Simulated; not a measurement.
Coupled-cluster diagnostics for K2S2⁻.

Geometry of the doublet (r2SCAN-D4/def2-TZVPD):

| atom | x (Å) | y (Å) | z (Å) |
| --- | --- | --- | --- |
| K1 | 0.552 | -0.979 | 1.574 |
| K2 | -0.551 | 0.979 | -1.575 |
| S3 | -0.316 | -1.923 | -1.084 |
| S4 | 0.316 | 1.923 | 1.085 |

Correlated methods freeze 20 core orbitals; core or outer-core shells of K are correlated, in sets that lack core-valence functions. Another isomer (doublet) lies 0.65 eV lower at PBE0-D4/def2-TZVPD; other spin states weren't run for this one.

**Question.** Estimate the CCSD(T) correlation energy, the shares of MP2 and (T), T1 and the reference's ⟨S²⟩ for: charge -1, doublet, own geometry in def2-TZVPD; and the rough time on 4 threads of Arm Neoverse V1 on a shared host.

**Answer.** 
```csv
state,basis,correlation (eV),MP2 share (%),(T) share (%),T1,⟨S²⟩ (pure),wall time,remarks
"charge -1, doublet, own geometry",def2-TZVPD,-19.368,87.9,2.8,0.078,1.77 (0.75),2.6 min,"HOMO above zero, flagged by the program, large T1, spin-contaminated"
```
Customary marks for T1 are 0.02 (closed shells), 0.045 (open shells) and about 0.05 (3d metals). T1 exceeds 0.02 in 1 of 1 rows and 0.045 in 1; the higher it lies, the less the single-reference result can be trusted.
